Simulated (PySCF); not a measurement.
Intended: H2BF, singlet, geometry from GFN2-xTB, BHANDHLYP/6-31+G*, TDA in PySCF.

The PySCF input:
```python
from pyscf import gto, scf, dft, tdscf

mol = gto.Mole()
mol.atom = '''
    B    -0.11223311   -0.35087262   -0.55582512
    H    -1.21072312   -0.37883335   -0.96259657
    H     0.80493127   -0.88978735   -1.04705370
    F     0.10743971    0.33588709    0.53208621
'''
mol.basis = 'sto-3g'
mol.verbose = 4
mol.build()

mf = dft.RKS(mol)
mf.xc = 'bhandhlyp'
mf.kernel()
td = mf.TDA()
td.nstates = 5
td.kernel()
td.analyze()
```

The log (banner, timings and long lists left out):

```
PySCF version 2.14.0

[INPUT] verbose = 4
[INPUT] num. atoms = 4
[INPUT] num. electrons = 16
[INPUT] charge = 0
[INPUT] spin (= nelec alpha-beta = 2S) = 0
[INPUT] symmetry False subgroup None
[INPUT] Mole.unit = angstrom
[INPUT] Symbol           X                Y                Z      unit          X                Y                Z       unit  Magmom
[...]
nuclear repulsion = 27.5147531394268
number of shells = 8
number of NR pGTOs = 36
number of NR cGTOs = 12
basis = sto-3g
ecp = {}

******** <class 'pyscf.dft.rks.RKS'> ********
method = RKS
initial guess = minao
damping factor = 0
level_shift factor = 0
DIIS = <class 'pyscf.scf.diis.CDIIS'>
diis_start_cycle = 1
diis_space = 8
diis_damp = 0
SCF conv_tol = 1e-09
SCF conv_tol_grad = None
SCF max_cycles = 50
direct_scf = True
direct_scf_tol = 1e-13
XC library pyscf.dft.libxc version 7.1.2
    S. Lehtola, C. Steigemann, M. J. T. Oliveira, and M. A. L. Marques,  SoftwareX 7, 1–5 (2018)
XC functionals = bhandhlyp
    A. D. Becke,  J. Chem. Phys. 98, 1372 (1993)
    Defined through Gaussian implementation.
radial grids:
    Treutler-Ahlrichs [JCP 102, 346 (1995); DOI:10.1063/1.469408] (M4) radial grids

becke partition: Becke, JCP 88, 2547 (1988); DOI:10.1063/1.454033
pruning grids: <function nwchem_prune>
grids dens level: 3
symmetrized grids: False
atomic radii adjust function: <function treutler_atomic_radii_adjust>
small_rho_cutoff = 0
Set gradient conv threshold to 3.16228e-05
Initial guess from minao.
tot grids = 47928
init E= -124.071838662997
[...]
cycle= 1 E= -124.071017214399  delta_E= 0.000821  |g|= 0.357  |ddm|=  2.1
[...]
cycle= 2 E= -124.085179232971  delta_E= -0.0142  |g|= 0.364  |ddm|= 0.908
[...]
cycle= 3 E= -124.124609258017  delta_E= -0.0394  |g|= 0.00964  |ddm|= 0.407
[...]
cycle= 4 E= -124.12465847271  delta_E= -4.92e-05  |g|= 0.00108  |ddm|= 0.0222
[...]
cycle= 5 E= -124.124659025421  delta_E= -5.53e-07  |g|= 0.000156  |ddm|= 0.00241
[...]
cycle= 6 E= -124.124659033898  delta_E= -8.48e-09  |g|= 2.52e-05  |ddm|= 0.000215
[...]
cycle= 7 E= -124.124659034211  delta_E= -3.13e-10  |g|= 4.1e-06  |ddm|= 5.17e-05
[...]
Extra cycle  E= -124.124659034218  delta_E= -7.5e-12  |g|= 1.67e-06  |ddm|= 8.48e-06
converged SCF energy = -124.124659034218

******** <class 'pyscf.tdscf.rks.TDA'> for <class 'pyscf.dft.rks.RKS'> ********
nstates = 5 singlet
deg_eia_thresh = 1.000e-03
wfnsym = None
conv_tol = 1e-05
eigh lindep = 1e-12
eigh level_shift = 0
eigh max_cycle = 100

Excitation energies (eV)
[ 6.99371065 10.57763739 11.36995177 12.57110391 15.23993206]

** Singlet excitation energies and oscillator strengths **
Excited State   1:      6.99371 eV    177.28 nm  f=0.0000
       8 -> 9         0.70625
Excited State   2:     10.57764 eV    117.21 nm  f=0.0110
       4 -> 9        -0.11407
       6 -> 9         0.69716
Excited State   3:     11.36995 eV    109.05 nm  f=0.0000
       5 -> 9        -0.70622
Excited State   4:     12.57110 eV     98.63 nm  f=0.1416
       6 -> 10       -0.13516
       6 -> 11       -0.15286
       7 -> 9        -0.66314
Excited State   5:     15.23993 eV     81.35 nm  f=0.3411
       4 -> 9        -0.69375
       6 -> 9        -0.11278

** Transition electric dipole moments (AU) **
state          X           Y           Z        Dip. S.      Osc.
  1        -0.0000     -0.0000     -0.0000      0.0000      0.0000
  2         0.0377      0.1675     -0.1134      0.0423      0.0110
  3         0.0000      0.0000      0.0000      0.0000      0.0000
  4         0.1141      0.3568      0.5651      0.4597      0.1416
  5        -0.1752     -0.7782      0.5266      0.9136      0.3411

** Transition velocity dipole moments (imaginary part, AU) **
state          X           Y           Z        Dip. S.      Osc.
  1         0.0000      0.0000      0.0000      0.0000      0.0000
  2        -0.0011     -0.0050      0.0034      0.0000      0.0001
  3        -0.0000     -0.0000     -0.0000      0.0000      0.0000
  4        -0.0138     -0.0432     -0.0684      0.0067      0.0097
  5        -0.0647     -0.2873      0.1944      0.1245      0.1482

** Transition magnetic dipole moments (imaginary part, AU) **
state          X           Y           Z
  1         0.1868      0.5839      0.9250
  2        -1.4015      0.3553      0.0587
  3         0.0973      0.3042      0.4819
  4        -0.0000      0.0000      0.0000
  5         0.1661     -0.0421     -0.0070
```

Q: Find the mistake and give the fix.

A: A minimal basis was used for excited states. The run ends without an error and gives excitation energies of 6.99, 10.58, 11.37, 12.57, 15.24 eV, where the correct input gives 6.61, 9.35, 9.75, 10.34, 10.64 eV. Mend: 6-31+G*.
```diff
 '''
-mol.basis = 'sto-3g'
+mol.basis = '6-31+g*'
 mol.build()
```
